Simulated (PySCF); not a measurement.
Isomers of C5H9NS. Method used: TDDFT PBE0/def2-SVPD, vertical, gas phase, core orbitals frozen in the response in PySCF. Geometries: GFN2-xTB; one conformer of each isolated species. Triplets are in the Tamm–Dancoff approximation.

Question: Rank by computed lowest singlet excitation energy, lowest first.
A. `[C@H]1(CN=C)[C@@H](S)C1`
B. `C=C(/C=N\C)SC`
C. `NC(=S)CC1CC1`
D. `C/N=C/C=C\SC`

Answer: C (3.41 eV), D (3.74 eV), B (4.20 eV), A (4.86 eV).

```json
{"SMILES": "NC(=S)CC1CC1", "S1 (eV)": "3.41", "LUMO (eV)": "-0.91", "T1 (eV)": "3.07", "HOMO (eV)": "-6.01", "f (S1)": "0.000", "S1 mainly": "H→L (99%)"}
{"SMILES": "C/N=C/C=C\\SC", "S1 (eV)": "3.74", "LUMO (eV)": "-1.10", "T1 (eV)": "2.83", "HOMO (eV)": "-6.11", "f (S1)": "0.000", "S1 mainly": "H-1→L (99%)"}
{"SMILES": "C=C(/C=N\\C)SC", "S1 (eV)": "4.20", "LUMO (eV)": "-1.09", "T1 (eV)": "3.33", "HOMO (eV)": "-6.47", "f (S1)": "0.021", "S1 mainly": "H→L (67%)"}
{"SMILES": "C=NC[C@@H]1C[C@@H]1S", "S1 (eV)": "4.86", "LUMO (eV)": "-0.59", "T1 (eV)": "4.06", "HOMO (eV)": "-6.52", "f (S1)": "0.001", "S1 mainly": "H-1→L (84%)"}
```

H and L stand for HOMO and LUMO.

Time and hardware: 4 timed runs behind this (TDDFT PBE0/def2-SVPD; inputs of 16 atoms) took 30 to 73 s of wall time each, on one thread of various AMD EPYC and Arm Neoverse processors (where recorded). Some hosts were shared, so the times are rough.
